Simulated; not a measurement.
Program: an electronic-structure code. Geometries: PBE0-D4/def2-TZVP. ΔE: electronic, gas phase. CCSD(T)/CBS is the MP2 limit (def2-TZVPP, def2-QZVPP) plus CCSD(T) − MP2 in def2-TZVPP, frozen cores. This one scheme is used for every species. Functionals use def2-TZVPP. B3LYP here is the variant with VWN-RPA as its local correlation; programs differ in this. Each species was taken in one conformer, which may not be the lowest.

Reaction (formal exchange of groups at a B–F bond): `CB(F)[SiH2]F` + BH₃ → `BB(C)[SiH2]F` + H–F

`CB(F)[SiH2]F`:

Z-matrix (Å, degrees):
```
C
B 1 1.554
H 1 1.096 2 110.4
H 1 1.092 2 113.7 3 123.4
H 1 1.097 2 109.3 3 -114.7
F 2 1.332 1 119.7 3 -127.1
Si 2 2.042 1 124.5 3 53.3
F 7 1.610 2 109.4 1 -0.4
H 7 1.489 2 111.9 1 -119.4
H 7 1.489 2 112.0 1 118.7
```

BH₃:

Z-matrix (Å, degrees):
```
B
H 1 1.193
H 1 1.193 2 120.0
H 1 1.193 2 120.0 3 180.0
```

`BB(C)[SiH2]F`:

Cartesian coordinates in Å:
```
B -0.239 -1.790 0.466
B 0.225 -0.306 0.023
C 1.627 0.337 -0.241
Si -1.332 0.980 -0.162
F -2.760 0.371 0.257
H -0.367 -2.102 1.618
H -0.601 -2.602 -0.342
H 2.368 -0.360 -0.638
H 1.630 1.251 -0.841
H 1.986 0.624 0.760
H -1.104 2.186 0.684
H -1.434 1.410 -1.585
```

H–F:

Cartesian coordinates in Å:
```
F 0.250 -0.213 0.322
H -0.250 0.213 -0.322
```

```tsv
level	ΔE (kcal/mol)	difference from CCSD(T)/CBS
r2SCAN-D4	29.6	-1.4
PBE0-D4	28.3	-2.7
B3LYP-D4	31.7	0.7
B3LYP	33.2	2.2
HF/def2-TZVPP	39.9	8.9
CCSD(T)/def2-TZVPP	32.3	1.3
HF/def2-QZVPP	39.9	8.9
MP2/def2-QZVPP	31.9	0.9
SCS-MP2/def2-QZVPP	33.8	2.8
HF/CBS(def2)	39.9	8.9
CCSD(T)/CBS	31.0	0
```

Largest T1 diagnostic among the species: 0.013.

From PBE to PBE0 (25 % exact exchange), in def2-TZVPP and without D4, ΔE moves by +1.6 kcal/mol. The D4 term adds −1.5 kcal/mol with B3LYP and −0.9 kcal/mol with PBE0; it sums over pairs of atoms, weighted by their polarisabilities, and B3LYP, whose exchange is more repulsive, gets the larger term. In def2-TZVPP, CCSD(T) changes the Hartree–Fock value by −7.6 kcal/mol (the triples alone add −0.8 kcal/mol) and MP2 changes it by −7.3 kcal/mol.

CCSD(T)/CBS has its own doubt, a few kJ/mol and more with outer-core shells, so smaller differences from it don't rank the levels.

Wall-clock times of runs on species here (2 to 12 atoms): PBE0-D4/def2-TZVPP single point (4 runs), 0.15 to 2.7 s each on 2 to 4 threads; r2SCAN-D4/def2-TZVPP single point (4 runs), 0.5 to 4.6 s each on 2 to 4 threads; PBE0-D4/def2-TZVP vibrational analysis (2 runs), 1.2 to 3.5 s each on 2 threads; CCSD(T)/def2-QZVPP single point (2 runs), 0.75 to 4.6 s each on 2 threads; PBE0-D4/def2-TZVP relaxation (4 runs), 0.76 to 74 s each on 2 to 4 threads; CCSD(T)/def2-TZVPP single point (4 runs), 0.25 s to 2.3 min each on 2 to 4 threads. They ran on Arm Neoverse V1 or Intel Xeon Platinum 8488C (where recorded). Some hosts were shared, so the times are rough. The program was a development build.
